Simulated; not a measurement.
Reactions of BBrH4Si (`B[SiH2]Br`).

Program: an electronic-structure code. Geometries: PBE0-D4/def2-TZVP. ΔE: electronic, gas phase. CCSD(T)/CBS adds triple-zeta CCSD(T) − MP2 to the extrapolated MP2 energy (def2 sets, frozen cores). This one scheme is used for every species. DFT in def2-TZVPP. B3LYP here is the variant with VWN-RPA as its local correlation; programs differ in this. For Br outer-core shells are correlated without core-valence functions, which leaves a few kJ/mol of doubt a bond. Scalar relativity is left out up to krypton. Each species was taken in one conformer, which may not be the lowest. Close contacts that the SMILES don't draw, and that count in the energies: Br···B 2.40 Å in `B[SiH](Br)N=C`.

```json
{"reaction": "`B[SiH2]Br` + `C=NP[SiH3]` → `B[SiH](Br)N=C` + `[SiH3]P`", "B2PLYP (kcal/mol)": "-19.5", "r2SCAN-D4 (kcal/mol)": "-21.7", "ωB97M-V (kcal/mol)": "-20.8", "B3LYP-D4 (kcal/mol)": "-19.4", "CCSD(T)/CBS(def2) (kcal/mol)": "-19.8"}
{"reaction": "`B[SiH2]Br` + `COC(O)S` → `BSC(O)OC` + `[SiH3]Br`", "B2PLYP (kcal/mol)": "-32.2", "r2SCAN-D4 (kcal/mol)": "-33.3", "ωB97M-V (kcal/mol)": "-31.7", "B3LYP-D4 (kcal/mol)": "-32.1", "CCSD(T)/CBS(def2) (kcal/mol)": "-31.4"}
{"reaction": "`B[SiH2]Br` + `CNBN` → `BNBNC` + `[SiH3]Br`", "B2PLYP (kcal/mol)": "-34.6", "r2SCAN-D4 (kcal/mol)": "-33.5", "ωB97M-V (kcal/mol)": "-34.6", "B3LYP-D4 (kcal/mol)": "-34.4", "CCSD(T)/CBS(def2) (kcal/mol)": "-34.1"}
{"reaction": "`B[SiH2]Br` + `COC(=N)Cl` → `BOC(=N)Cl` + `C[SiH2]Br`", "B2PLYP (kcal/mol)": "-56.0", "r2SCAN-D4 (kcal/mol)": "-55.0", "ωB97M-V (kcal/mol)": "-56.5", "B3LYP-D4 (kcal/mol)": "-55.0", "CCSD(T)/CBS(def2) (kcal/mol)": "-55.8"}
{"reaction": "`B[SiH2]Br` + HCl → `B[SiH2]Cl` + HBr", "B2PLYP (kcal/mol)": "-0.6", "r2SCAN-D4 (kcal/mol)": "-0.4", "ωB97M-V (kcal/mol)": "-0.4", "B3LYP-D4 (kcal/mol)": "-0.6", "CCSD(T)/CBS(def2) (kcal/mol)": "0.2"}
{"reaction": "`B[SiH2]Br` + `C=O` → `O=C[SiH2]Br` + BH₃", "B2PLYP (kcal/mol)": "0.2", "r2SCAN-D4 (kcal/mol)": "0.9", "ωB97M-V (kcal/mol)": "0.0", "B3LYP-D4 (kcal/mol)": "0.2", "CCSD(T)/CBS(def2) (kcal/mol)": "0.6"}
{"reaction": "`B[SiH2]Br` + CH₃OH → `B[SiH2]OC` + HBr", "B2PLYP (kcal/mol)": "1.0", "r2SCAN-D4 (kcal/mol)": "1.8", "ωB97M-V (kcal/mol)": "1.6", "B3LYP-D4 (kcal/mol)": "0.7", "CCSD(T)/CBS(def2) (kcal/mol)": "2.1"}
{"reaction": "`B[SiH2]Br` + `CCO` → `B[SiH2]OCC` + HBr", "B2PLYP (kcal/mol)": "1.5", "r2SCAN-D4 (kcal/mol)": "2.1", "ωB97M-V (kcal/mol)": "1.9", "B3LYP-D4 (kcal/mol)": "0.9", "CCSD(T)/CBS(def2) (kcal/mol)": "2.2"}
{"reaction": "`B[SiH2]Br` + `CCN` → `BNCC` + `[SiH3]Br`", "B2PLYP (kcal/mol)": "-44.1", "r2SCAN-D4 (kcal/mol)": "-43.0", "ωB97M-V (kcal/mol)": "-43.8", "B3LYP-D4 (kcal/mol)": "-43.6", "CCSD(T)/CBS(def2) (kcal/mol)": "-42.7"}
{"reaction": "`B[SiH2]Br` + `CN[SiH3]` → `BN(C)[SiH3]` + `[SiH3]Br`", "B2PLYP (kcal/mol)": "-41.1", "r2SCAN-D4 (kcal/mol)": "-40.2", "ωB97M-V (kcal/mol)": "-41.2", "B3LYP-D4 (kcal/mol)": "-40.6", "CCSD(T)/CBS(def2) (kcal/mol)": "-40.6"}
```

Largest T1 diagnostic: 0.015, for `C=O`.

Wall times of runs on species here (2 to 14 atoms): PBE0-D4/def2-TZVPP single point (26 runs), 0.2 to 19 s each on 2 to 4 threads, plus one NVIDIA H100 GPU for one of the runs; B3LYP-D4/def2-TZVPP single point (26 runs), 0.25 to 26 s each on 2 to 4 threads, plus one NVIDIA H100 GPU for one of the runs; B97M-V/def2-TZVPP single point (24 runs), 0.7 to 35 s each on 2 to 4 threads; wB97M-V/def2-TZVPP single point (26 runs), 0.8 to 62 s each on 2 to 4 threads, plus one NVIDIA H100 GPU for one of the runs; CCSD(T)/def2-TZVPP single point (26 runs), 0.25 s to 11 min each on 2 to 4 threads, plus one NVIDIA H100 GPU for one of the runs; PBE0-D4/def2-TZVP vibrational analysis (24 runs), 1.5 s to 5.7 min each on 2 to 4 threads. They ran on various AMD EPYC, Arm Neoverse and Intel Xeon processors (where recorded). Some hosts and some GPUs were shared, so the times are rough. The program was a development build.
